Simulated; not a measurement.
A made-up structure of C$_{2}$H$_{3}$BO, closed shell:

C1  (-0.150, 0.127, 1.990)
C2  (-0.013, 0.096, 0.792)
B3  (0.218, 0.114, -0.714)
O4  (-0.516, -0.707, -1.496)
H5  (0.559, -0.723, -1.423)
H6  (1.039, 0.847, -1.192)
H7  (-0.299, -0.623, -2.428)
(Å)

It is relaxed with PBE-D4/def2-SVP and then PBE0-D4/def2-TZVP. Atoms count as bonded within 1.22 times the sum of their covalent radii (H–H: 0.88 Å). The end point is not checked to be a true minimum.

(1) Does its bonding change? (Judge from chemistry; the calculation decides.)

Results:

(1) Computed: Yes. Formed: none; broken: B3–H5.

Where it ends: The first stage lowers the energy by 3.67 eV in 18 steps. It ends as C₂H₃BO ([C][C][BH][OH2]):
C1  (-0.039, -0.443, 1.763)
C2  (0.097, 0.222, 0.701)
B3  (0.267, 0.596, -0.664)
O4  (-0.170, -0.590, -1.575)
H5  (-0.277, -1.354, -0.974)
H6  (0.636, 1.499, -1.341)
H7  (0.323, -0.799, -2.382)
(Å)

Labels in which every atom is bracketed show which atoms are joined, not bond orders.

For scale, one of the runs: PBE0-D4/def2-TZVP relaxation, 142 basis functions, launched by `dft run in.yaml --threads 2 --pin off --events-out ev --progress --plain --max-ram 4352MiB`. Hardware: 2 CPU threads of an Arm Neoverse V1, shared host. Wall time about 29 s.
